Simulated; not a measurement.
Exchange energies: the exact (Fock) value of the Kohn-Sham orbitals and density-functional approximations, in hartree. Species: Mn2+ [Ar] 3d5; Kr [Kr]; Mg+ [Ne] 3s1; Te+ [Kr] 4d10 5s2 5p3; No+ [Rn] 5f14 7s1. Calculated with a radial shooting solver on a logarithmic mesh with Libxc functionals: non-relativistic Kohn-Sham, r2SCAN, spin-polarised, spherical densities, point nucleus; meta-GGA in the generalised Kohn-Sham scheme. Every spin shell is full or empty, so the densities are truly spherical. Functionals are evaluated on that one density, not self-consistently.

functional      Mn2+        Kr       Mg+       Te+       No+
exact       -50.6779  -93.8003  -15.8413  -168.624  -511.714
LDA          -47.346   -88.609   -14.478   -160.51   -494.47
PBE          -50.466   -93.406   -15.765   -167.86   -510.18
revPBE       -50.613   -93.578   -15.848   -168.09   -510.54
RPBE         -50.664   -93.644   -15.875   -168.18   -510.67
PW91         -50.685   -93.813   -15.830   -168.57   -512.05
PW86         -50.838   -93.829   -15.953   -168.24   -509.49
B86b         -50.744   -93.853   -15.871   -168.57   -511.76
revTPSS      -50.375   -93.042   -15.808   -167.03   -507.34
MS2          -50.607   -93.399   -15.890   -167.59   -508.39
TASK         -49.309   -91.531   -15.408   -164.87   -503.37

Run times: 5 timed runs behind this needed 0.13 to 0.33 s of wall time each (median 0.17 s), on one thread (processor not recorded).
